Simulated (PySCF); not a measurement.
Static response to an electric field

Species: C₄H₇ClSi.
Atom-mapped SMILES: `[SiH3:1][C@@H:2]1[CH:3]=[C:4]([Cl:5])[CH2:6]1` (hydrogens: H7, H8, H9 on Si1; H10 on C2; H11 on C3; H12, H13 on C6)

Cartesian coordinates in Å at the GFN2-xTB level; atoms count from 1:
```
atom  x, y, z in Å
Si1   -1.8728   -0.0034   -0.0639
C2    -0.1070    0.2337    0.6039
C3     0.7844    1.1216   -0.2255
C4     1.6232    0.1300   -0.5126
Cl5    3.0383   -0.0089   -1.4655
C6     0.8965   -0.9103    0.2834
H7    -2.5196   -1.0584    0.7188
H8    -1.7979   -0.3857   -1.4729
H9    -2.6019    1.2557    0.0877
H10   -0.1151    0.5035    1.6613
H11    0.7305    2.1620   -0.4815
H12    1.4407   -1.2973    1.1427
H13    0.4962   -1.7420   -0.2938
```

Level: PBE0/def2-SVPD (PySCF), static field, nuclei fixed, core orbitals frozen in the response. The polarisability tensor in these axes (au):

```
x   109.30  -4.54 -14.23
y    -4.54  78.19  -0.61
z   -14.23  -0.61  75.36
```

**Question.** What are the eigenvalues, a third of the trace, and Δα (Δα² = ½Σ(αi − αj)² over the three pairs)?

**Answer.** Principal values 69.64, 78.29 and 114.93 au; mean 87.62 au = 12.98 Å³ = 14.45 × 10⁻⁴⁰ C²·m²/J; Δα = 41.64 au (48 % of the mean).

**Question.** What is the dipole moment, and where does it point?

**Answer.** (-1.01, 0.05, 1.11) D, 1.50 D in size, pointing from the negative to the positive side. Measured along this direction, the outermost atoms are Cl5 at the negative end and H7 at the positive end.

**Question.** What molar refraction does this α imply?

**Answer.** Lorentz–Lorenz: R = (4π/3)N_A α = 2.5225 cm³/(mol·Å³) × 12.98 Å³ = 32.8 cm³/mol, in the limit of long wavelengths.

**Question.** Find the Langevin capture rate constant for H3O+ (19.018 u) meeting this molecule (118.001 u), k = 2.342 × 10⁻⁹ cm³/s × √(α in Å³ / reduced mass in u).

**Answer.** The reduced mass is 16.38 u, so k = 2.09 × 10⁻⁹ cm³/s. The formula leaves out the permanent dipole, which adds to the capture rate.

**Question.** Form Σ f/ω² (atomic units) for the 8 lowest TDDFT singlets, given as eV and f, and set it beside the mean polarisability, which is this sum over all singlets: 6.25, 0.2015; 6.39, 0.0574; 6.68, 0.0008; 7.06, 0.0091; 7.13, 0.0110; 7.16, 0.0031; 7.26, 0.0302; 7.50, 0.0091.

**Answer.** They add up to 5.76 au, 6.6 % of the 87.62 au; the largest single term is 3.82 au, from the state at 6.25 eV. Terms in order: 3.82, 1.04, 0.01, 0.14, 0.16, 0.04, 0.42, 0.12 au. Higher excitations give the rest. The strengths listed sum to 0.322.

**Question.** Rayleigh depolarisation ratio (linearly polarised light, static tensor)?

**Answer.** ρ = 3Δα²/(45ᾱ² + 4Δα²) = 5202.3/(345467 + 6936.4) = 0.0148.

Isolated species at its GFN2-xTB geometry, gas phase.

Run time: the TDDFT PBE0/def2-SVPD run behind this (13 atoms in its input) needed 54 s on one thread of Arm Neoverse N1, with a peak memory of 0.69 GiB. The host was shared with other jobs.
